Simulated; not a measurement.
Relaxations of different proposals for one formula. GaH2. Multiplicity 2 throughout.

Method: frozen-core CCSD(T)/def2-TZVP, unrestricted as run.

```
      start                                                                                                                                    first stationary point         final structure  point group  ΔE (kcal/mol)
-  --------  --------------------------------------------------------------------------------------------------------------------------------------------------------  ----------------------  -----------  -------------
A  bent 120                                                                                                                                                   minimum  same bonds, bent, 121°          C2v            0.0
B  bent 150                                                                                                                                                   minimum  same bonds, bent, 121°          C2v            0.0
C    linear  first-order saddle (D∞h; linear; against the end: Ga–H 1.53 against 1.59 Å; sorted bond angles differing by up to 59°, perhaps another electronic state)  same bonds, bent, 121°          C2v            0.0
D   bent 90                                                                                                                                                   minimum  same bonds, bent, 121°          C2v            0.0
```

A symmetric start tends to keep its symmetry and may stop on a saddle point; such points were followed down their imaginary modes. ΔE is the electronic energy of the final structure above the lowest one found. Bonds are judged by distance (1.2 times the sum of covalent radii, 1.32 for bridging hydrogen, 1.5 where pieces are held stiffly; atoms across a flat four-ring of two O, N, S or halogen bridges, and doubly bridged s-block atoms, are not joined). These are local relaxations, not a global search.
C: Runs at its linear first point give bends that are not degenerate, as for one component of a Π or Δ state.
